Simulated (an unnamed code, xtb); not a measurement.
# C4H8B2Si: which of two isomers lies lower

Structure a is `BC1=CC=CB1[SiH3]`, a singlet and structure b is `BC1=CC=C([SiH3])B1`, a singlet. Both are isolated molecules in the gas phase, relaxed with PBE-D3(BJ)/def2-SVP; the shapes shown needn't be the lowest conformers.

a (Å):

```xyz
15

C    -0.1814    0.2411   -0.8529
C    -0.6282    0.3908    0.4497
C    -0.2060    1.6589    1.1030
C     0.5549    2.4326    0.2668
B    -0.5119   -0.9263   -1.7771
B     0.2712    1.7407   -1.1043
Si   -0.2643    2.6844   -2.8186
H    -0.5402   -0.7767   -2.9876
H    -0.7401   -2.0333   -1.3171
H    -1.3084   -0.3170    0.9592
H    -0.5196    1.9199    2.1287
H     0.9786    3.4081    0.5401
H     0.0979    4.1466   -2.8498
H    -1.7549    2.5652   -3.0123
H     0.4048    2.0002   -3.9857
```

b (Å):

```xyz
15

C    -1.8830   -0.9757   -0.6260
C    -1.3251   -0.3030   -1.6934
C    -0.0762    0.4442   -1.3504
C     0.2652    0.3103   -0.0305
B    -3.1842   -1.7821   -0.7136
B    -1.0147   -0.4196    0.5830
Si    1.7779    1.0323    0.7966
H    -3.5986   -2.1508   -1.8016
H    -3.8193   -2.0708    0.2856
H    -1.7536   -0.2753   -2.7128
H     0.4818    1.0195   -2.1111
H     2.5684   -0.0588    1.4700
H     2.6542    1.7201   -0.2162
H     1.3720    2.0218    1.8573
H    -1.3857   -0.3306    1.7383
```

Q: Estimate E(b) − E(a) at the level CCSD(T)/def2-SVP + ΔMP2/def2-TZVPP.

A: Calculated at CCSD(T)/def2-SVP + ΔMP2/def2-TZVPP: E(b) − E(a) = −0.242 eV, so structure b lies lower.

Level by level:

```
                             level             geometry  E(b) − E(a) (eV)  departure from the last row (eV)  job, with rough time for the two
                          GFN2-xTB             GFN2-xTB              −0.301                            −0.060                      optimisation
                         HF/STO-3G             GFN2-xTB              −0.380                            −0.139               single point, 4.7 s
                r2SCAN-D4/def2-SVP             GFN2-xTB              −0.113                            +0.128                single point, 18 s
               PBE-D3(BJ)/def2-SVP  PBE-D3(BJ)/def2-SVP              −0.026                            +0.215             optimisation, 6.3 min
                       HF/def2-SVP  PBE-D3(BJ)/def2-SVP              −0.422                            −0.180           part of the CCSD(T) run
                      MP2/def2-SVP  PBE-D3(BJ)/def2-SVP              −0.233                            +0.009           part of the CCSD(T) run
                  CCSD(T)/def2-SVP  PBE-D3(BJ)/def2-SVP              −0.200                            +0.041                      single point
CCSD(T)/def2-SVP + ΔMP2/def2-TZVPP  PBE-D3(BJ)/def2-SVP              −0.242                                               single point, 4.5 min
```

As drawn, b has 1 C–Si, 1 B–H in place of 1 B–Si, 1 C–H.

The levels shown agree on the order. The largest departure from CCSD(T)/def2-SVP + ΔMP2/def2-TZVPP is that of PBE-D3(BJ)/def2-SVP, 0.215 eV. The last row adds to CCSD(T) the change of the MP2 difference between the two basis sets, here −0.041 eV.

With thermal terms from frequencies at re-optimised GFN2-xTB minima (ideal gas, soft modes damped towards free rotors, one conformer each, 298.15 K, 1 atm): on the last row, ΔE + ΔZPE = −0.288, ΔH = −0.285, ΔG = −0.288 eV.

The correlated steps freeze 11 core orbitals. Codes used: unnamed code, xtb 6.7.1; the last row on 2 threads of Intel(R) Xeon(R) Processor @ 2.50GHz (Skylake/Cascade Lake) on a shared host.
